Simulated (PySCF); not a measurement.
C₃H₁₂OSi₂.
Numbering: `[CH3:1][CH:2]([CH3:3])[SiH2:4][O:5][SiH3:6]` (hydrogens: H7, H8, H9 on C1; H10 on C2; H11, H12, H13 on C3; H14, H15 on Si4; H16, H17, H18 on Si6)

The same species was optimised twice, with GFN2-xTB and with PBE0-D3(BJ)/def2-SVP (PySCF), and the same property calculations (PySCF, gas phase) were run on both structures.

```csv
coordinate,GFN2-xTB,PBE0-D3(BJ)/def2-SVP,change
Si4–O5 (Å),1.620,1.654,+0.034
O5–Si6 (Å),1.617,1.644,+0.027
C2–Si4 (Å),1.908,1.883,-0.025
C2–C3 (Å),1.527,1.528,+0.001
C1–C2 (Å),1.528,1.528,0.000
C1–C2–C3 (°),110.1,112.2,+2.1
C2–Si4–O5 (°),110.1,110.7,+0.6
C3–C2–Si4 (°),111.1,110.6,-0.5
C1–C2–Si4 (°),111.8,111.4,-0.4
Si4–O5–Si6 (°),165.5,165.3,-0.2
C1–C2–Si4–O5 (°),57,57,0
```

Rotational constants: A = 4464, B = 1119, C = 956.8 MHz (GFN2-xTB) against A = 4450, B = 1093, C = 940.0 MHz (PBE0-D3(BJ)/def2-SVP). Point groups within 0.08 Å: C1 and C1.

On the GFN2-xTB structure: lowest singlet, TDDFT (eV) 7.06 [CAM-B3LYP/def2-SVPD]; lowest triplet, Tamm–Dancoff (eV) 6.80 [CAM-B3LYP/def2-SVPD]; isotropic polarisability (au) 90.4 [CAM-B3LYP/def2-SVPD]; HOMO (eV) -9.16 [CAM-B3LYP/def2-SVPD]; LUMO (eV) 0.94 [CAM-B3LYP/def2-SVPD]; dipole (D) 0.83 [CAM-B3LYP/def2-SVPD]; HOMO (eV) -7.81 [PBE0/pcSseg-1]; LUMO (eV) 0.31 [PBE0/pcSseg-1]; dipole (D) 0.83 [PBE0/pcSseg-1]; GIAO shielding of C1/C3 (mean) (ppm) 168.6 [PBE0/pcSseg-1]; GIAO shielding of C2 (ppm) 167.1 [PBE0/pcSseg-1]; GIAO shielding of Si4 (ppm) 366.8 [PBE0/pcSseg-1]; GIAO shielding of O5 (ppm) 330.6 [PBE0/pcSseg-1]; GIAO shielding of Si6 (ppm) 393.6 [PBE0/pcSseg-1].

Q: What do these properties become on the PBE0-D3(BJ)/def2-SVP structure?

A: 
```json
{"property": "lowest singlet, TDDFT (eV)", "level": "CAM-B3LYP/def2-SVPD", "on GFN2-xTB": "7.06", "on PBE0-D3(BJ)/def2-SVP": "7.09", "change": "+0.03"}
{"property": "lowest triplet, Tamm–Dancoff (eV)", "level": "CAM-B3LYP/def2-SVPD", "on GFN2-xTB": "6.80", "on PBE0-D3(BJ)/def2-SVP": "6.83", "change": "+0.03"}
{"property": "isotropic polarisability (au)", "level": "CAM-B3LYP/def2-SVPD", "on GFN2-xTB": "90.4", "on PBE0-D3(BJ)/def2-SVP": "93.3", "change": "+2.9"}
{"property": "HOMO (eV)", "level": "CAM-B3LYP/def2-SVPD", "on GFN2-xTB": "-9.16", "on PBE0-D3(BJ)/def2-SVP": "-9.22", "change": "-0.06"}
{"property": "LUMO (eV)", "level": "CAM-B3LYP/def2-SVPD", "on GFN2-xTB": "0.94", "on PBE0-D3(BJ)/def2-SVP": "0.92", "change": "-0.02"}
{"property": "dipole (D)", "level": "CAM-B3LYP/def2-SVPD", "on GFN2-xTB": "0.83", "on PBE0-D3(BJ)/def2-SVP": "0.96", "change": "+0.13"}
{"property": "energy, GFN2-xTB geometry as zero (kcal/mol)", "level": "CAM-B3LYP/def2-SVPD", "on GFN2-xTB": "0.0", "on PBE0-D3(BJ)/def2-SVP": "-3.8", "change": "-3.8"}
{"property": "HOMO (eV)", "level": "PBE0/pcSseg-1", "on GFN2-xTB": "-7.81", "on PBE0-D3(BJ)/def2-SVP": "-7.88", "change": "-0.07"}
{"property": "LUMO (eV)", "level": "PBE0/pcSseg-1", "on GFN2-xTB": "0.31", "on PBE0-D3(BJ)/def2-SVP": "0.30", "change": "-0.01"}
{"property": "dipole (D)", "level": "PBE0/pcSseg-1", "on GFN2-xTB": "0.83", "on PBE0-D3(BJ)/def2-SVP": "0.96", "change": "+0.13"}
{"property": "energy, GFN2-xTB geometry as zero (kcal/mol)", "level": "PBE0/pcSseg-1", "on GFN2-xTB": "0.0", "on PBE0-D3(BJ)/def2-SVP": "-3.4", "change": "-3.4"}
{"property": "GIAO shielding of C1/C3 (mean) (ppm)", "level": "PBE0/pcSseg-1", "on GFN2-xTB": "168.6", "on PBE0-D3(BJ)/def2-SVP": "167.6", "change": "-1.0"}
{"property": "GIAO shielding of C2 (ppm)", "level": "PBE0/pcSseg-1", "on GFN2-xTB": "167.1", "on PBE0-D3(BJ)/def2-SVP": "168.1", "change": "+1.0"}
{"property": "GIAO shielding of Si4 (ppm)", "level": "PBE0/pcSseg-1", "on GFN2-xTB": "366.8", "on PBE0-D3(BJ)/def2-SVP": "362.5", "change": "-4.3"}
{"property": "GIAO shielding of O5 (ppm)", "level": "PBE0/pcSseg-1", "on GFN2-xTB": "330.6", "on PBE0-D3(BJ)/def2-SVP": "329.1", "change": "-1.5"}
{"property": "GIAO shielding of Si6 (ppm)", "level": "PBE0/pcSseg-1", "on GFN2-xTB": "393.6", "on PBE0-D3(BJ)/def2-SVP": "394.1", "change": "+0.5"}
```

The heavy atoms differ by 0.028 Å rms after alignment. Among bonds between heavy atoms Si4–O5 changes most (+0.034 Å). Changes are differences of the printed values. Neither structure is proved a minimum here.

Shape of the structure used: `[CH3:1][CH:2]([CH3:3])[SiH2:4][O:5][SiH3:6]`: C1–C2–Si4–O5 57°.

Wall time of the runs with 18 atoms in the input: PBE0/pcSseg-1 NMR shielding (2 runs), 44 to 49 s each; PBE0-D3(BJ)/def2-SVP geometry optimisation, 96 s; TDDFT CAM-B3LYP/def2-SVPD (2 runs), 62 s to 4.8 min each. They ran on one thread of various AMD EPYC and Arm Neoverse processors. Each time covers all that its run computed. The hosts were shared with other jobs.
